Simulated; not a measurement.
Born–Oppenheimer molecular dynamics of CH7ClMgN2 (12 atoms, charge 0, multiplicity 1). It starts from a rough guess of a transition structure, not a stationary point.

Level of theory: UKS PBE-D4/STO-3G.

- ensemble: NVE (velocity Verlet)
- time step: 0.5 fs
- steps asked: 150
- starting velocities drawn for: 100 K
- seed: 448397

First frame:

```xyz
12
Properties=species:S:1:pos:R:3
Mg -1.488 0.271 -1.387
N 0.610 -0.579 -0.388
C 0.589 -1.345 0.839
Cl -3.491 -0.498 -1.328
H 0.483 0.740 -0.170
N -0.099 1.948 -0.211
H 1.440 -0.797 -0.929
H -0.287 -1.053 1.423
H 0.536 -2.425 0.656
H 1.488 -1.151 1.444
H -0.286 2.279 0.724
H 0.507 2.610 -0.672
```

How far do the bonds stretch over the last three quarters of this one trajectory? (Pairs bonded in most of those frames.)


| bond | mean (Å) | spread (Å) | shortest | longest |
| --- | --- | --- | --- | --- |
| Mg1–N2 | 1.890 | 0.053 | 1.82 | 2.08 |
| Mg1–Cl4 | 2.175 | 0.189 | 1.87 | 2.45 |
| Mg1–H5 | 1.991 | 0.122 | 1.84 | 2.27 |
| Mg1–N6 | 1.976 | 0.151 | 1.72 | 2.19 |
| N2–C3 | 1.513 | 0.077 | 1.39 | 1.63 |
| N2–H7 | 1.066 | 0.038 | 1.01 | 1.13 |
| C3–H8 | 1.112 | 0.012 | 1.09 | 1.13 |
| C3–H9 | 1.116 | 0.013 | 1.09 | 1.14 |
| C3–H10 | 1.117 | 0.013 | 1.10 | 1.14 |
| N6–H11 | 1.061 | 0.029 | 1.01 | 1.12 |
| N6–H12 | 1.063 | 0.044 | 0.99 | 1.14 |

Mean temperature of the second half: 1093 K. The conserved energy stayed within 0.6 meV per atom of its start (net change -0.51 meV per atom), so the integration is sound. The system heated up, since it started high on the potential surface and ran downhill. A run of 0.075 ps of so small a system gives no equilibrium averages. The orbitals stay closed-shell, which can raise the energy where a bond breaks towards radicals; this wasn't checked here. Limits of this set-up: minimal basis.

The run took 9.4 min on 1 thread of Arm Neoverse V2, on a shared host, peak memory 0.12 GiB.
